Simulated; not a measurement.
Values are calculated unless marked as measured or tabulated.
Isoelectronic series with 5 electrons, all held in the configuration [He] 2s2 2p1, which need not be the ground one along the series. Code: a radial shooting solver on a logarithmic mesh with Libxc functionals. Model: Dirac Kohn-Sham, BLYP, spin-unpolarised, spherical densities, point nucleus; open shells fill j = l - 1/2 first. Total energies (hartree) and mean radii <r> (bohr) (* marks an orbital that is empty in some or all of the ions):

ion     E (hartree)   2p3/2*    2p1/2    2s1/2     1s1/2
Ta68+    -7787.7656  0.06902  0.06184  0.07527   0.01860
Os71+    -8518.0931  0.06605  0.05853  0.07144   0.01767
Au74+    -9292.3519  0.06331  0.05544  0.06786   0.01681
Pb77+   -10113.1065  0.06077  0.05254  0.06452   0.01600
At80+   -10983.2884  0.05841  0.04981  0.06137   0.01523
Ra83+   -11906.2685  0.05621  0.04723  0.05839   0.01451
Pa86+   -12885.9515  0.05415  0.04477  0.05557   0.01382
Pu89+   -13926.8964  0.05222  0.04244  0.05289   0.01316
Bk92+   -15034.4777  0.05041  0.04020  0.05033   0.01253
Fm95+   -16215.0994  0.04870  0.03805  0.04788   0.01193
Lr98+   -17476.4904  0.04709  0.03598  0.04553   0.01135
Sg101+  -18828.1187  0.04557  0.03397  0.04325   0.01078
Mt104+  -20281.7902  0.04413  0.03202  0.04104   0.01023
Cn107+  -21852.5455  0.04276  0.03010  0.03888  0.009687
Mc110+  -23560.0552  0.04146  0.02822  0.03677  0.009153
Og113+  -25430.9093  0.04023  0.02635  0.03467  0.008620

Time and hardware: 16 timed runs behind this took 0.04 s of wall time each, on one thread (processor not recorded).
